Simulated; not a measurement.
Calculated with an electronic-structure code (gas phase, PBE0-D4/def2-TZVP geometries, no zero-point term in ΔE). CCSD(T)/CBS is the MP2 limit (def2-TZVPP, def2-QZVPP) plus CCSD(T) − MP2 in def2-TZVPP, frozen cores. DFT in def2-TZVPP. B3LYP here is the variant with VWN-RPA as its local correlation; programs differ in this. One conformer a species, not always the lowest.

`NC(O)N[SiH3]` + `C[SiH](O)S` → `C[SiH](S)O[SiH3]` + `NC(N)O`  (ligand exchange at the Si–N bond)

(1) Is it downhill or uphill in electronic energy at CCSD(T)/CBS, and by how much? (Estimate.)

(2) What do these levels give: ωB97M-V, B2PLYP, r2SCAN, PBE0, B3LYP, CCSD(T)/def2-TZVPP? (Best estimate.)

Largest T1 diagnostic among the species: 0.011.

Results:

(1) The program gave: Downhill: ΔE = -13.7 kcal/mol.

(2) The calculation gave: ωB97M-V -13.0, B2PLYP -13.6, r2SCAN -13.0, PBE0 -12.1, B3LYP -13.4, CCSD(T)/def2-TZVPP -13.3 kcal/mol.

From PBE to PBE0 (25 % exact exchange), in def2-TZVPP and without D4, ΔE moves by −0.9 kcal/mol. In def2-TZVPP, CCSD(T) changes the Hartree–Fock value by +2.8 kcal/mol (the triples alone add +0.4 kcal/mol) and MP2 changes it by +2.7 kcal/mol.

Wall-clock times of runs on species here (10 to 13 atoms): PBE0-D4/def2-TZVPP single point (4 runs), 2.1 to 6.5 s each; CCSD(T)/def2-TZVPP single point (4 runs), 63 s to 6.6 min each. They ran on 2 to 4 threads of various AMD EPYC and Arm Neoverse processors. The hosts were shared, and the program was a development build.
